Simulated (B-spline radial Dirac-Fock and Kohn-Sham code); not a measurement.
## Magnetic form factor of the 3d shell of Lr⁸³⁺

System: lawrencium as Lr⁸³⁺, [Ar] 3d2.

These are calculated numbers from an atomic code on a B-spline grid; the model is Dirac-Fock densities. ⟨j_K⟩ is the integral of the 3d radial density with the spherical Bessel function j_K(4πsr), s = sin θ/λ.

```
s (Å⁻¹)    ⟨j0⟩    ⟨j2⟩    ⟨j4⟩
      0  1.0000  0.0000  0.0000
   0.08  0.9993  0.0003  0.0000
    0.1  0.9989  0.0004  0.0000
   0.12  0.9985  0.0006  0.0000
   0.14  0.9979  0.0008  0.0000
   0.16  0.9973  0.0011  0.0000
   0.19  0.9962  0.0015  0.0000
   0.23  0.9944  0.0022  0.0000
   0.27  0.9923  0.0031  0.0000
   0.32  0.9893  0.0043  0.0000
   0.38  0.9849  0.0060  0.0000
   0.45  0.9789  0.0084  0.0000
   0.53  0.9708  0.0116  0.0001
   0.63  0.9590  0.0162  0.0001
   0.74  0.9439  0.0222  0.0002
   0.88  0.9216  0.0308  0.0004
   1.04  0.8923  0.0420  0.0008
   1.23  0.8526  0.0570  0.0014
   1.46  0.7987  0.0767  0.0028
```

Radial moments of the shell: ⟨r²⟩ = 0.01430, ⟨r⁴⟩ = 0.0003407, ⟨r⁶⟩ = 1.218e-05 in powers of bohr.
